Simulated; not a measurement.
Compare A (`CO[SiH2]CCl`) with its isomer B (`CC(Cl)[SiH2]O`).

Gas-phase electronic energies from the program, PBE0-D4/def2-TZVP geometries. CCSD(T)/CBS is the MP2 limit (def2-TZVPP, def2-QZVPP) plus CCSD(T) − MP2 in def2-TZVPP, frozen cores. DFT in def2-TZVPP. B3LYP here is the variant with VWN-RPA as its local correlation; programs differ in this. One conformer a species, not always the lowest.

**Question.** Which is lower in electronic energy at CCSD(T)/CBS, and by how much? (An estimate is asked.)

**Answer.** The calculation gave: B, by 15.8 kcal/mol.

**Question.** Give E(B) − E(A) in kcal/mol with PBE-D4, BLYP-D4, MP2/def2-TZVPP, CCSD(T)/def2-SVP, ωB97M-V, B3LYP, PBE0-D4. (Best estimate.)

**Answer.** The calculation gave: PBE-D4 -15.0, BLYP-D4 -13.3, MP2/def2-TZVPP -16.8, CCSD(T)/def2-SVP -14.0, ωB97M-V -15.0, B3LYP -13.1, PBE0-D4 -15.2. None reverses the order clearly.

**Question.** Does the order hold for the free energy at 298.15 K (harmonic terms from PBE0-D4)? (Best estimate.)

**Answer.** The program gave: Yes: G(B) − G(A) = -15.2 kcal/mol, for one conformer each.

Largest T1 diagnostic: 0.010.

At CCSD(T), def2-SVP lies +1.8 kcal/mol from the extrapolated value and def2-TZVPP +0.6 kcal/mol. Leaving LDA and LC-ωPBE aside and taking each functional with its dispersion term where it has one, the values, not all of them listed here, spread over 2.6 kcal/mol, from PBE-QIDH to BLYP-D4. LDA lies −1.7 kcal/mol from PBE without D4.

Wall-clock times of runs on species here (12 atoms): BLYP-D4/def2-TZVPP single point (2 runs), 2 to 2.3 s each; PBE0-D4/def2-TZVPP single point (2 runs), 3.3 s each; MP2/def2-QZVPP single point (2 runs), 24 to 33 s each; CCSD(T)/def2-TZVPP single point (2 runs), 3.3 to 3.4 min each. They ran on 4 threads of Arm Neoverse V2. The hosts were shared, and the program was a development build.
